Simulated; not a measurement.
Mn tetrapyrazinoporphyrazine (C24H8MnN16): single points at one geometry.

```yaml
crystal:
  periodic: [false, false, false]
  atoms:
    - {symbol: C, position_ang: [0.700227, 6.405563, -0.003164]}
    - {symbol: C, position_ang: [-0.726790, 6.402763, -0.002187]}
    - {symbol: N, position_ang: [-1.459644, 5.285972, -0.002125]}
    - {symbol: C, position_ang: [-0.717740, 4.165558, -0.002724]}
    - {symbol: C, position_ang: [0.700298, 4.168254, -0.002873]}
    - {symbol: N, position_ang: [1.437608, 5.291766, -0.003301]}
    - {symbol: C, position_ang: [1.126163, 2.779548, -0.002080]}
    - {symbol: N, position_ang: [2.395140, 2.397316, -0.000609]}
    - {symbol: C, position_ang: [2.765469, 1.138707, 0.000173]}
    - {symbol: N, position_ang: [1.943213, 0.003679, -0.001181]}
    - {symbol: C, position_ang: [2.768574, -1.127907, -0.000607]}
    - {symbol: N, position_ang: [2.404169, -2.388711, -0.002422]}
    - {symbol: C, position_ang: [1.135510, -2.773404, -0.003625]}
    - {symbol: N, position_ang: [0.001940, -1.965230, -0.002315]}
    - {symbol: C, position_ang: [-1.129292, -2.778161, -0.001676]}
    - {symbol: N, position_ang: [-2.398198, -2.395990, 0.000897]}
    - {symbol: C, position_ang: [-2.768380, -1.137195, 0.002004]}
    - {symbol: N, position_ang: [-1.946250, -0.002406, -0.000398]}
    - {symbol: C, position_ang: [-2.771858, 1.129496, 0.000369]}
    - {symbol: N, position_ang: [-2.407013, 2.390023, -0.000927]}
    - {symbol: C, position_ang: [-1.138621, 2.775260, -0.002111]}
    - {symbol: N, position_ang: [-0.005025, 1.966796, -0.002036]}
    - {symbol: C, position_ang: [-4.173291, 0.699093, 0.003722]}
    - {symbol: N, position_ang: [-5.288317, 1.437916, 0.005532]}
    - {symbol: C, position_ang: [-6.410424, 0.700173, 0.009335]}
    - {symbol: C, position_ang: [-6.408398, -0.718296, 0.011585]}
    - {symbol: N, position_ang: [-5.284368, -1.453087, 0.009513]}
    - {symbol: C, position_ang: [-4.171204, -0.711354, 0.005310]}
    - {symbol: C, position_ang: [-0.703096, -4.166878, -0.003039]}
    - {symbol: N, position_ang: [-1.440004, -5.290626, -0.001717]}
    - {symbol: C, position_ang: [-0.702323, -6.404311, -0.002017]}
    - {symbol: C, position_ang: [0.724636, -6.401135, -0.003466]}
    - {symbol: N, position_ang: [1.457041, -5.283983, -0.004608]}
    - {symbol: C, position_ang: [0.714888, -4.163835, -0.004467]}
    - {symbol: C, position_ang: [4.170234, -0.697676, 0.001794]}
    - {symbol: N, position_ang: [5.285194, -1.436606, 0.003038]}
    - {symbol: C, position_ang: [6.407246, -0.698888, 0.004484]}
    - {symbol: C, position_ang: [6.405343, 0.719555, 0.004170]}
    - {symbol: N, position_ang: [5.281462, 1.454471, 0.003082]}
    - {symbol: C, position_ang: [4.168157, 0.712711, 0.002166]}
    - {symbol: H, position_ang: [1.241725, 7.368236, -0.003421]}
    - {symbol: H, position_ang: [-1.272064, 7.363225, -0.001744]}
    - {symbol: H, position_ang: [-7.369921, 1.246552, 0.010989]}
    - {symbol: H, position_ang: [-7.366162, -1.267160, 0.015008]}
    - {symbol: H, position_ang: [-1.244091, -7.366889, -0.000928]}
    - {symbol: H, position_ang: [1.270835, -7.361210, -0.003490]}
    - {symbol: H, position_ang: [7.366608, -1.245006, 0.005391]}
    - {symbol: H, position_ang: [7.363064, 1.267985, 0.005222]}
    - {symbol: Mn, position_ang: [-0.001573, 0.000824, -0.001827]}
basis:
  gaussian: {orbitals: 6-31G, fitting: {mean_field: def2-universal-jkfit}}
magnetization: {spin_polarized: true, initial_magnetization: 3}
hamiltonian: {xc: hf}
scf: {omitted_lower_state_checks: [starts]}
output: {orbitals: {seedname: orbitals}}
```

The file start.molden holds the orbitals of an earlier run on this structure, at another level or in another basis.

```sh
$ dft run in.yaml --threads 4 --pin off --events-out ev --progress --plain --max-ram 46080MiB --backend cuda --devices 0, --max-vram 37GiB
```

Output, abridged:

```
Functional definition: HF
  name "HF"
  cite "Fock, Z. Phys. 61, 126 (1930) doi:10.1007/BF01340294"
  parent pbe
  exchange = exact_x
  correlation = 0
these checks for a lower state are left out or cut short: starts
3440 factors; integrals over basis functions are off by at most 3.6e-2 eV
mean field evaluation 1: about -79791.8974 eV, gradient 6.8e1 eV
mean field evaluation 2: about -79718.2644 eV, gradient 1.4e2 eV
mean field evaluation 4: about -79816.5251 eV, gradient 2.6e1 eV
mean field evaluation 8: about -79820.4534 eV, gradient 2.8e0 eV
mean field evaluation 16: about -79822.5970 eV, gradient 2.7e0 eV
mean field evaluation 32: about -79824.9537 eV, gradient 6.0e-6 eV
mean field -79824.95368265 eV, -2933.5129405405 hartree, gradient 6.0e-6 eV, S^2 7.994656; 0 other end points of the search recorded, 0 dependent functions left out
reference -79824.95368265 eV, -2933.5129405405 hartree; 146, 143 occupied and 259, 262 virtual orbitals, 3440 factors
Total energy: -79824.95368265 eV, -2933.5129405405 hartree
Checks for a lower state left out: starts
```

It took 22 s on 4 threads of AMD EPYC 7R13 on a shared host and a share (37 GiB) of an NVIDIA H100 80GB HBM3, peak host memory 0.94 GiB.

As the first input, with `gaussian: {orbitals: def2-TZVP, fitting: {mean_field: def2-universal-jkfit}, initial_orbitals: start.molden}`, `hamiltonian: {xc: {name: revPBE}, dispersion: d4}` (abridged; 22 s):

```
Functional definition: revPBE
mean field -80181.57096739 eV, -2946.6183840308 hartree, gradient 7.6e-6 eV, S^2 4.043419
Total energy: -80189.58133911 eV, -2946.9127597617 hartree
Checks for a lower state left out: starts
```

First input, but with `gaussian: {orbitals: def2-TZVP, fitting: {mean_field: def2-universal-jkfit}, initial_orbitals: start.molden}`, `hamiltonian: {xc: {name: r2SCANh}, dispersion: d4}` (abridged; 83 s):

```
Functional definition: r2SCANh
mean field evaluation 16: about -80167.1622 eV, gradient 2.7e-5 eV
mean field -80167.16220654 eV, -2946.0888718361 hartree, gradient 5.4e-6 eV, S^2 4.290215
Total energy: -80168.03209171 eV, -2946.1208395263 hartree
Checks for a lower state left out: starts
```

As the first input, with `gaussian: {orbitals: def2-SVP, initial_orbitals: start.molden}`, `hamiltonian: {xc: pbe}`, `correlation: {method: rpa}` and without the key `output` (abridged; 16 s):

```
Functional definition: PBE
mean field -80078.79299388 eV, -2942.8413631697 hartree, gradient 1.6e-6 eV, S^2 4.067776
45 core orbitals not correlated: weight in the atoms' cores, before any rotation towards them, 1.000 or more for the frozen orbitals, at most 0.000 for the correlated occupied ones
Total energy: -80037.70665757 eV, -2941.3314681594 hartree
Checks for a lower state left out: starts
```

First input, but with `gaussian: {orbitals: def2-TZVP, fitting: {mean_field: def2-universal-jkfit}, initial_orbitals: start.molden}`, `hamiltonian: {xc: pbe, dispersion: d4}` (abridged; 21 s):

```
Functional definition: PBE
mean field -80135.02930602 eV, -2944.9080095226 hartree, gradient 7.1e-6 eV, S^2 4.036058
Total energy: -80137.78050009 eV, -2945.0091140397 hartree
Checks for a lower state left out: starts
```

Geometry: PBE-D4/def2-SVP.

The 6-31G sets use Cartesian d functions. Correlated methods freeze 45 core orbitals; core or outer-core shells of Mn are correlated, in sets that lack core-valence functions. Single mean-field runs in 6-31G, def2-TZVP are fitted with def2-universal-jkfit. At HF/6-31G, revPBE-D4/def2-TZVP, r2SCANh-D4/def2-TZVP, RPA@PBE/def2-SVP and others the charge 0 quartet is spin-contaminated (final ⟨S²⟩ up to 7.99, 3.75 for a pure state).
